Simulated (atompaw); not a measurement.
## Pseudopotential generation for Cs: PAW (atompaw), PBEsol, scalar-relativistic.

caesium (Cs), PAW, made with atompaw 4.2.0.5 (PBEsol, scalar-relativistic). Core [Kr] 4d10, reference 5s2 5p6 5d1 6s0 6p0. Waves: 5s (bound): rc 2.45 bohr; 6s (bound, empty): rc 3.00 bohr; 5p (bound): rc 2.20 bohr; 6p (bound, empty): rc 3.00 bohr; 5d (bound): rc 3.00 bohr; 5d channel at 3.45 Ry: rc 3.00 bohr. Local part: bessel scheme, radius 2.20 bohr. Core correction: smooth core density matched at 2.85 bohr. Augmentation charge: gaussian compensation charge, radius 2.60 bohr; PAW radius 3.00 bohr; waves and projectors: custom polynom2 7 10 vanderbiltortho.

**Question.** Does the generator finish with these settings?

**Answer.** No. atompaw 4.2.0.5 stopped with "atompaw: The overlap operator has at least one negative eigenvalue!": the overlap operator built from these waves and projectors is not positive definite.

Run time: the atompaw run behind this lasted 26 s of wall time on one thread (processor not recorded).
